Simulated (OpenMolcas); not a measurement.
## Ionisation energies of francium

```
Program             : OpenMolcas 26.06
Basis               : ANO-RCC-VDZP [8s7p4d2f1g]
Scalar Hamiltonian  : DKH2, point nucleus
Spin-orbit coupling : RASSI with atomic mean-field integrals over the reference wave functions, term energies averaged over their components
```

Active shells in each charge state: the valence s, p shells, with orbitals averaged over the low states. Where CASPT2's correlated closed shells are named, they are those of the first ion.

A. CASSCF
B. SS-CASPT2, IPEA 0.25 Eh, imaginary shift 0.1 Eh (closed shells correlated: 6s 6p)
C. SS-CASPT2, IPEA 0 Eh, imaginary shift 0.1 Eh (closed shells correlated: 6s 6p)
D. SS-CASPT2, IPEA 0.25 Eh, imaginary shift 0.1 Eh (closed shells correlated: 5d 6s 6p)
E. SS-CASPT2, IPEA 0.25 Eh, imaginary shift 0.1 Eh (closed shells correlated: none)

Energies in eV between the lowest computed levels, named as in B; reference values from the NIST Atomic Spectra Database with their kind.

```json
{"From": "Fr 7s ²S_1/2", "To": "Fr+ 6p⁶ ¹S₀", "A": "3.565", "B": "3.731", "C": "3.750", "D": "3.771", "E": "3.565", "Spin-orbit share in B": "+0.000", "Reference": "4.073 (measured)"}
```

Error against the reference values, in %:

```tsv
From	Reference	A	B	C	D	E
Fr	measured	-12.5	-8.4	-7.9	-7.4	-12.5
```

Absolute error against the one measured value: A 0.51 eV, B 0.34 eV, C 0.32 eV, D 0.30 eV, E 0.51 eV.

Cost: the OpenMolcas run behind this took 22 s (wall time) on one thread (processor not recorded).
